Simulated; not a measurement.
A geometry optimisation was started from the structure below. [AsH4]+, start shape: square planar.

```xyz
5

As     0.0000     0.0000     0.0000
H      1.5304     0.0000     0.0000
H      0.0000     1.5304     0.0000
H     -1.5304     0.0000     0.0000
H      0.0000    -1.5304     0.0000
```
Charge +1, spin multiplicity 1.

Method: CAM-B3LYP/def2-TZVP, restricted.

After 9 energy evaluations the energy has fallen by 133.2 kcal/mol and the intended bonds are there, in a shape that is tetrahedral. The end point (Td): minimum.

Final distances As1–H2 1.486 Å, As1–H3 1.486 Å, As1–H4 1.486 Å, As1–H5 1.486 Å; angles at As1 109, 109, 109, 109, 109, 109°.

The run left the plane of its flat start without a push: the electronic solution at the start had lower symmetry than the nuclei, so the first step already moved the H atoms 0.19 Å out of the plane. The energy drop is measured from that symmetry-broken solution. Bonds are judged by distance (1.2 times the sum of covalent radii, 1.32 for bridging hydrogen, 1.5 where pieces are held stiffly; atoms across a flat four-ring of two O, N, S or halogen bridges, and doubly bridged s-block atoms, are not joined).
